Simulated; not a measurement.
Tm V, configuration [Kr] 4d10 4f11 5s2 5p5 5d1 (not the ground configuration).

All-electron calculation, Dirac Kohn-Sham, PBE, spin-unpolarised, spherical densities, point nucleus; open shells are shared between the two j in proportion to 2j + 1. Program: a radial shooting solver on a logarithmic mesh with Libxc functionals.

Energy parts (eV):
part                      energy
total                 -369463.85
kinetic                409222.14
electron-nucleus      -912216.08
Hartree                141279.25
exchange-correlation    -7749.16

Orbitals (lengths in bohr, moments of r in powers of bohr):
orbital     occ.  eigenvalue (eV)       <r^4>      <r>
1s1/2          2        -59277.60   8.076e-07  0.02001
2s1/2          2        -10044.04   0.0001243  0.08429
2p1/2          2        -9575.149  0.00007591  0.07008
2p3/2          4        -8594.967   0.0001047  0.07747
3s1/2          2        -2304.123    0.004693   0.2205
3p1/2          2        -2098.025    0.004201   0.2103
3p3/2          4        -1891.088    0.005336   0.2242
3d3/2          4        -1539.867    0.003729   0.1973
3d5/2          6        -1494.662    0.004013   0.2016
4s1/2          2        -501.3979      0.1131   0.4968
4p1/2          2        -418.4661      0.1260   0.5049
4p3/2          4        -371.4691      0.1602   0.5363
4d3/2          4        -234.9939      0.2168   0.5613
4d5/2          6        -226.3860      0.2341   0.5723
5s1/2          2        -103.5925       3.513    1.177
5p1/2    1.66667         -79.5074       5.299    1.292
5p3/2    3.33333         -72.5282       6.820    1.378
4f5/2    4.71429         -60.2544      0.9280   0.7021
4f7/2    6.28571         -58.8965      0.9866   0.7119
5d3/2        0.4         -40.1798       22.06    1.808
5d5/2        0.6         -39.4171       23.65    1.841

The highest occupied level is 5d5/2 at -39.417 eV. Summed over all electrons, <r^2> = 31.33 bohr^2, which gives a Langevin (diamagnetic) susceptibility term of -24.8 x 10^-6 cm^3/mol.

The run behind this took 0.2 s (wall time) on one thread (processor not recorded).
